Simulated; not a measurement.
Starting geometry of a relaxation: C2H4B2 (intended: SMILES BC1=CB1), every atom displaced at random, sigma 0.10 A.

```xyz
8

B      1.7074    -0.0370     0.3014
C      0.0641     0.1140    -0.1457
C     -1.4976     0.6851    -0.0115
B     -1.0708    -0.7276    -0.4076
H      2.2444    -0.8838     0.2584
H      2.1192     0.9072     0.8344
H     -1.8058     1.4526     0.2151
H     -1.7608    -1.5105    -1.0446
```
Charge 0, spin multiplicity 1.

### Question
Describe the outcome of relaxing it with PBE0-D3(BJ)/def2-TZVP, restricted.

### Answer
After 19 energy evaluations the energy has fallen by 471.3 kJ/mol and the intended bonds are there. The end point (Cs): minimum.

Final geometry:
Bonds (Å): B1–C2 1.468, B1–H5 1.195, B1–H6 1.195, C2–C3 1.348, C2–B4 1.529, C3–B4 1.433, C3–H7 1.080, B4–H8 1.178; angles (°): C2–B1–H5 119.4, C2–B1–H6 119.4, H5–B1–H6 120.9, B1–C2–C3 172.0, B1–C2–B4 128.7, C3–C2–B4 59.3, C2–C3–B4 66.6, C2–C3–H7 134.7, B4–C3–H7 158.7, C2–B4–C3 54.0, C2–B4–H8 147.2, C3–B4–H8 158.8.

Bonds are judged by distance (1.2 times the sum of covalent radii, 1.32 for bridging hydrogen, 1.5 where pieces are held stiffly; atoms across a flat four-ring of two O, N, S or halogen bridges, and doubly bridged s-block atoms, are not joined).
